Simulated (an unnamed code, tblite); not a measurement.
Cost and result up the ladder for AlCl2(vinyl) (C2H3AlCl2) (8 atoms). Total charge 0; singlet. Geometry: PBE0-D4/def2-SVP.

Cartesian coordinates in Å:
```
Al 0.138 0.453 1.329
Cl 0.299 -0.269 3.288
Cl 0.176 2.532 1.045
C -0.042 -0.708 -0.193
C -0.139 -0.213 -1.437
H -0.066 -1.800 -0.076
H -0.124 0.865 -1.639
H -0.242 -0.859 -2.318
```

The unnamed code on 4 threads of Arm Neoverse V2 on a shared host; xTB runs through tblite. Times are rough, summed over both states, and most runs start from the orbitals of an earlier one. PBE0-D4/def2-TZVP serves as the yardstick here, not as an exact answer. The other state is a triplet.

The xTB rows come from tblite.

xTB has no spin-polarisation term.

| level | functions | wall time | vertical triplet (eV) | difference from PBE0-D4/def2-TZVP (eV) |
| --- | --- | --- | --- | --- |
| GFN1-xTB | 41 | – | 4.80 | 0.91 |
| GFN2-xTB | 38 | – | 4.17 | 0.28 |
| PBE-D4/def2-TZVP | 191 | 4.5 s | 4.04 | 0.16 |
| PBE0-D4/def2-TZVP | 191 | 7 s | 3.89 | 0.00 |
| r2SCAN-D4/def2-TZVP (with forces) | 191 | 11 s | 3.77 | -0.12 |
